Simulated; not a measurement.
The nuclear charge of neutral curium is varied continuously with 96 electrons held in [Rn] 5f7 6d1 7s2. All-electron calculation, Dirac Kohn-Sham, LDA (Slater exchange, Perdew-Wang correlation), spin-unpolarised, spherical densities, finite nucleus; open shells are shared between the two j in proportion to 2j + 1; Fermi nuclear charge, rms radius 5.8153 fm. Program: a radial shooting solver on a logarithmic mesh with Libxc functionals. By the Hellmann-Feynman theorem dE/dZ = E(electron-nucleus)/Z, the electronic potential at the nucleus (averaged over a nucleus of fixed radius).

Z	E (hartree)	E(electron-nucleus)/Z (hartree)	HOMO	e(HOMO) (eV)	<r> HOMO (bohr)
95.8	-31154.1959	-847.314	6d5/2	-0.761	3.578
96	-31323.9839	-850.567	6d5/2	-1.983	3.284
96.2	-31494.4231	-853.826	6d5/2	-3.340	3.082
96.4	-31665.5151	-857.094	6d5/2	-4.808	2.929
96.6	-31837.2614	-860.371	6d5/2	-6.374	2.805
96.8	-32009.6639	-863.656	6d5/2	-8.028	2.701
97	-32182.7245	-866.952	6d5/2	-9.762	2.612

The central difference of E at Z = 96 is -850.568 hartree, to compare with the third column; the second derivative is -16.3 hartree.

Cost: 7 timed runs behind this needed 0.26 to 0.29 s of wall time each (median 0.28 s), on one thread (processor not recorded).
